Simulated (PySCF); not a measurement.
trans-PdCl2(CNMe)2, C4H6Cl2N2Pd (singlet state).
SMILES: `C[N+]#[C-]->[Pd]([Cl])([Cl])<-[C-]#[N+]C`

The calculation used PBE0-D3(BJ)/def2-SVP geometry optimisation, gas phase, def2 core potentials past Kr (PySCF).

Masses are those of the commonest isotopes; rigid-rotor values at the optimised geometry. 

Q: Give the principal moments of inertia and the rotational constants in MHz.

A: Ia = 381.89, Ib = 1001.27, Ic = 1376.69 u·Å²; 505379 MHz·u·Å²/I gives A = 1323, B = 504.7, C = 367.1 MHz.

Q: Classify the top.

A: An asymmetric top: κ = (2 × 504.7 − 1323 − 367.1)/(1323 − 367.1) = -0.71.

Q: Is it planar, by Δ = Ic − Ia − Ib?

A: Not planar: Δ = Ic − Ia − Ib = -6.46 u·Å². For a rigid frame Δ = −2 Σ m c², so Σ m c² = 3.23 u·Å² lies off the ab plane, practically all of it from hydrogen. The atom farthest from that plane is 1.03 Å away.

The dipole components are |μa| = 0.00 D, |μb| = 0.04 D, |μc| = 0.00 D.

No frequency check. Zero-point vibration and centrifugal distortion are left out. A rigid rotor knows nothing of internal rotation, which can split or shift real lines. Quadrupole hyperfine structure (14N, 35Cl) is left out.

Run time: the PBE0-D3(BJ)/def2-SVP geometry optimisation behind this (15 atoms in its input) took 97 s of wall time on one thread of AMD EPYC 9R45, with a peak memory of 0.85 GiB. The host was shared with other jobs.
